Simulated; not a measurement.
Valence configurations of the neptunium ion Np+ (all share [Rn]). Calculated with a radial shooting solver on a logarithmic mesh with Libxc functionals: Dirac Kohn-Sham, PBE, spin-unpolarised, spherical densities, finite nucleus; open shells fill j = l - 1/2 first; Fermi nuclear charge, rms radius 5.7436 fm. Energies are relative to 5f4 6d1 7s1; eigenvalues in eV.

valence              E (eV)  e(5f5/2)  e(6d3/2)  e(7p1/2)  e(7s1/2)
5f5 7s1              -1.295    -7.473         -         -    -8.774
5f4 6d1 7s1           0.000   -10.447    -8.142         -    -9.354
5f5 6d1               0.451    -6.336    -6.352         -         -
5f4 6d1.5 7s0.5       0.637    -9.761    -7.689         -    -9.026
5f4 6d0.5 7s1 7p0.5   1.120   -11.645    -8.983    -6.575    -9.977
5f6                   1.211    -4.201         -         -         -
5f4 7s1 7p1           2.409   -12.859         -    -7.071   -10.586
5f3 6d1 7s2           2.878   -15.354   -10.210         -   -10.585
5f3 6d1 7s1 7p1       6.589   -16.287   -10.927    -7.378   -11.119
5f2 6d3.5 7s0.5       9.336   -16.446    -9.660         -    -9.970

NIST lists [Rn] 5f4 6d1 7s1 as the ground configuration; this level of theory puts 5f5 7s1 lower, by 1.295 eV. The energies are those of spherical spin-averaged densities, not of single terms.

Timing: 10 timed runs behind this took 0.22 to 0.25 s of wall time each (median 0.24 s), on one thread (processor not recorded).
